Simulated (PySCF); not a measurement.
Isomers of C3H7FOSi side by side.

PySCF, CAM-B3LYP/def2-SVPD, density fitting, gas phase; each molecule at its own PBE0-D3(BJ)/def2-SVP geometry, one conformer. Singlet excitations by full TDDFT with frozen cores, triplets by Tamm–Dancoff TDDFT and ionisation energies by ΔSCF, from the lowest of the holes tried. 

Torsions of the conformers computed, which needn't be the lowest (atom-mapped SMILES):
- `[F:1][CH2:2]/[CH:3]=[CH:4]/[O:5][SiH3:6]`: F1–C2–C3–C4 113°, C3–C4–O5–Si6 0°
- `[CH3:1][O:2][C@@H:3]1[SiH2:4][C@H:5]1[F:6]`: C1–O2–C3–Si4 158°
- `[CH3:1]/[C:2]([F:3])=[CH:4]\[O:5][SiH3:6]`: C2–C4–O5–Si6 -155°
- `[CH3:1][O:2][C@@H:3]1[SiH2:4][C@@H:5]1[F:6]`: C1–O2–C3–Si4 151°
- `[CH2:1]=[C:2]([CH2:3][F:4])[SiH2:5][OH:6]`: C1–C2–C3–F4 -146°, C1–C2–Si5–O6 118°, H–O6–Si5–C2 41°
- `[CH3:1]/[C:2]([F:3])=[CH:4]/[O:5][SiH3:6]`: C2–C4–O5–Si6 -1°
- `[F:1][C@@H:2]1[CH2:3][C@H:4]1[O:5][SiH3:6]`: C3–C4–O5–Si6 152°

The conformers of `F[Si@H]1CCCO1` and `F[C@@H]1CCO[SiH2]1` aren't listed.

Reference: `FC/C=C/O[SiH3]`, with HOMO energy -8.58 eV, LUMO energy 0.91 eV, lowest singlet excitation 6.50 eV, lowest triplet excitation 4.24 eV, mean polarisability 69.6 au and vertical ionisation energy 9.40 eV.

Changes against it:

```csv
molecule,Δ electronic energy (kcal/mol),Δ HOMO energy (eV),Δ LUMO energy (eV),Δ lowest singlet excitation (eV),Δ lowest triplet excitation (eV),Δ mean polarisability (au),Δ vertical ionisation energy (eV)
F[C@@H]1CCO[SiH2]1,-16.0,-0.86,+0.19,+0.58,+2.49,-6.5,+0.91
CO[C@@H]1[SiH2][C@@H]1F,+53.6,+0.30,-0.05,-0.68,+0.64,+0.2,-0.30
C=C(CF)[SiH2]O,-12.3,-0.88,-0.71,-0.16,-0.12,-1.9,+0.88
C/C(F)=C/O[SiH3],-2.5,+0.67,+0.15,-0.72,-0.04,-0.5,-0.64
F[C@@H]1C[C@H]1O[SiH3],+10.1,-0.58,+0.14,+0.54,+2.53,-4.5,+0.60
```

Rows whose labels were lost:

```tsv
row	Δ electronic energy (kcal/mol)	Δ HOMO energy (eV)	Δ LUMO energy (eV)	Δ lowest singlet excitation (eV)	Δ lowest triplet excitation (eV)	Δ mean polarisability (au)	Δ vertical ionisation energy (eV)
P	+50.2	+0.07	-0.13	-0.18	+0.77	+0.5	-0.08
Q	-69.2	-1.18	+0.28	+1.41	+3.41	-9.6	+1.23
R	-1.1	+0.72	-0.06	-0.75	-0.20	+0.9	-0.69
```

Q: Which row belongs to which of `F[Si@H]1CCCO1`, `CO[C@@H]1[SiH2][C@H]1F` and `C/C(F)=C\O[SiH3]`?

A: P = `CO[C@@H]1[SiH2][C@H]1F`, Q = `F[Si@H]1CCCO1` and R = `C/C(F)=C\O[SiH3]`. P and Q are told apart most clearly by the electronic energy (+50.2 against -69.2 kcal/mol); P and R are told apart most clearly by the electronic energy (+50.2 against -1.1 kcal/mol); Q and R are told apart most clearly by the electronic energy (-69.2 against -1.1 kcal/mol); P comes close to the labelled row of `CO[C@@H]1[SiH2][C@@H]1F` in every column; R comes close to the labelled row of `C/C(F)=C/O[SiH3]` in every column.

Q: Which row has the smallest HOMO–LUMO gap and which the largest, and does the HOMO or the LUMO shift more there?

A: Smallest, counted from the reference: R, -0.78 eV (HOMO +0.72, LUMO -0.06), the larger shift being that of the HOMO. Largest: Q, +1.46 eV (HOMO -1.18, LUMO +0.28), the larger shift being that of the HOMO.

Q: Fit a straight line for the change of the mean polarisability against that of the lowest singlet excitation over the labelled rows, and test it on P, Q and R.

A: Over the 5 labelled rows the slope is -4.28 au/eV, the intercept -3.0 au, r = -0.96 and the standard error 0.87 au. P: predicted -2.2, computed +0.5 au; Q: predicted -9.1, computed -9.6 au; R: predicted +0.2, computed +0.9 au. The mean miss is 1.3 au, against 4.5 au for guessing the labelled rows' mean: the line carries over to these rows.

Cost: 9 timed runs behind this (TDDFT CAM-B3LYP/def2-SVPD; inputs of 13 atoms) took 47 s to 2.8 min of wall time each (median 1.7 min), on one thread of various Arm Neoverse processors. The hosts were shared with other jobs.
